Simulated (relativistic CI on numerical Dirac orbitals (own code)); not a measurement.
**Sensitivity of the levels of Bk74+ to α and to the nuclear radius**

Calculated at this level of theory: Dirac-Coulomb-Breit CI, KLI orbitals optimised for each configuration, derivatives by finite differences, unscaled Slater integrals, QED left out (own radial code, finite nucleus).

Configuration list (outside the closed core [Ne]): 3s2.3p6.3d5, 3s2.3p5.3d6, 3s2.3p4.3d7, 3s.3p6.3d6, 3p6.3d7, 3s.3p5.3d7, 3s2.3p6.3d4.4s, 3s2.3p6.3d3.4s2. Levels of other configurations are missing.

With x = (α/α₀)² − 1 an excitation energy changes as ω = ω₀ + qx; K = 2q/ω₀ is the relative enhancement. Terms are leading LS components, so labels can repeat. The field-shift factor is F = δν/δ⟨r²⟩ for the transition from the lowest level.

Lowest level 3s2.3p6.3d5 2D_5/2.

```csv
Level,ω₀ (cm⁻¹),q (cm⁻¹),F (GHz/fm²)
3s2.3p6.3d5 6S_5/2,1909548,2.135e+06,203
3s2.3p6.3d5 4G_7/2,2028700,2.112e+06,204
3s2.3p6.3d5 2H_11/2,2029289,2.078e+06,205
3s2.3p6.3d5 4D_3/2,2061567,2.136e+06,204
3s2.3p6.3d5 2G_9/2,2109547,2.105e+06,206
3s2.3p6.3d5 2D_5/2,2163823,2.123e+06,206
3s2.3p6.3d5 2F_7/2,2209856,2.119e+06,206
3s2.3p6.3d5 2S_1/2,2235726,2.159e+06,206
3s2.3p6.3d5 2D_3/2,2446005,2.168e+06,215
3s2.3p6.3d5 6S_5/2,3925745,4.264e+06,406
3s2.3p6.3d5 4G_11/2,4016997,4.217e+06,409
3s2.3p6.3d5 4D_7/2,4027577,4.251e+06,406
3s2.3p6.3d5 4G_9/2,4045064,4.231e+06,407
```

At this charge energies of transitions that change n are usually good to better than 1 %, and those within a shell (Δn = 0) to a few per cent.

(1) Which transition from the lowest level has the largest |K|?

Answers

(1) 3s2.3p6.3d5 6S_5/2 at 1909548 cm⁻¹, K = 2.24.
